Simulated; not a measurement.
Consider the cleavage of the B–Si bond: `CB(Cl)[SiH2]O` + HCl → `CB(Cl)Cl` + `O[SiH3]`.

Program: an electronic-structure code. Geometries: PBE0-D4/def2-TZVP. ΔE: electronic, gas phase. CCSD(T)/CBS adds triple-zeta CCSD(T) − MP2 to the extrapolated MP2 energy (def2 sets, frozen cores). This one scheme is used for every species. DFT in def2-TZVPP. B3LYP here is the variant with VWN-RPA as its local correlation; programs differ in this. Each species was taken in one conformer, which may not be the lowest.

`CB(Cl)[SiH2]O`:

```xyz
11

C     0.943   -0.233    1.412
B     0.033    0.697    0.566
Cl   -0.464    2.254    1.223
Si   -0.720    0.279   -1.265
O    -0.188   -1.153   -1.907
H     0.282   -0.970    1.893
H     1.631   -0.815    0.792
H     1.493    0.274    2.207
H    -0.287    1.326   -2.228
H    -2.212    0.302   -1.182
H    -0.512   -1.963   -1.511
```

HCl:

Z-matrix (Å, degrees):
```
Cl
H 1 1.279
```

`CB(Cl)Cl`:

Z-matrix (Å, degrees):
```
C
B 1 1.552
H 1 1.098 2 107.7
H 1 1.091 2 112.5 3 117.4
H 1 1.091 2 112.5 3 -117.5
Cl 2 1.751 1 121.2 3 -88.9
Cl 2 1.751 1 121.2 3 89.1
```

`O[SiH3]`:

```xyz
6

O     0.696   -1.051   -0.230
Si   -0.085    0.385   -0.026
H     0.318   -1.829    0.181
H    -1.468    0.341   -0.576
H     0.716    1.391   -0.760
H    -0.177    0.762    1.412
```

| level | ΔE (kJ/mol) | difference from CCSD(T)/CBS |
| --- | --- | --- |
| PBE-D4 | -104.5 | 6.4 |
| r2SCAN-D4 | -113.8 | -2.9 |
| PBE0-D4 | -107.7 | 3.2 |
| B3LYP-D4 | -110.7 | 0.2 |
| ωB97X-V | -112.2 | -1.3 |
| ωB97M-V | -116.0 | -5.1 |
| B2PLYP | -117.6 | -6.7 |
| PBE | -107.3 | 3.6 |
| r2SCAN | -114.9 | -4.0 |
| PBE0 | -110.4 | 0.5 |
| B3LYP | -115.0 | -4.1 |
| HF/def2-TZVPP | -123.9 | -13.0 |
| MP2/def2-TZVPP | -121.9 | -11.0 |
| SCS-MP2/def2-TZVPP | -120.7 | -9.8 |
| CCSD/def2-TZVPP | -112.3 | -1.4 |
| CCSD(T)/def2-TZVPP | -112.1 | -1.2 |
| HF/def2-QZVPP | -123.8 | -12.9 |
| MP2/def2-QZVPP | -121.1 | -10.2 |
| SCS-MP2/def2-QZVPP | -119.9 | -9.0 |
| HF/CBS(def2) | -123.8 | -12.9 |
| MP2/CBS(def2) | -120.7 | -9.8 |
| CCSD/CBS(def2) | -111.1 | -0.2 |
| CCSD(T)/CBS | -110.9 | 0 |

Largest T1 diagnostic among the species: 0.012.

The D4 term adds +4.2 kJ/mol with B3LYP and +2.8 kJ/mol with PBE0; it sums over pairs of atoms, weighted by their polarisabilities, and B3LYP, whose exchange is more repulsive, gets the larger term. From PBE to PBE0 (25 % exact exchange), in def2-TZVPP and without D4, ΔE moves by −3.1 kJ/mol.

CCSD(T)/CBS has its own doubt, a few kJ/mol and more with outer-core shells, so smaller differences from it don't rank the levels.

Wall times of runs on species here (2 to 11 atoms): CCSD(T)/def2-QZVPP single point, 0.95 s on 2 threads; PBE0-D4/def2-TZVPP single point (4 runs), 0.2 to 2.9 s each on 2 to 4 threads; r2SCAN-D4/def2-TZVPP single point (4 runs), 0.6 to 4.4 s each on 2 to 4 threads; wB97M-V/def2-TZVPP single point (4 runs), 0.8 to 11 s each on 2 to 4 threads; CCSD(T)/def2-TZVPP single point (4 runs), 0.25 s to 2.2 min each on 2 to 4 threads; PBE0-D4/def2-TZVP relaxation (4 runs), 0.65 to 51 s each on 2 to 4 threads. They ran on Arm Neoverse V1 or Arm Neoverse V2 (where recorded). Some hosts were shared with other jobs. The program was a development build.
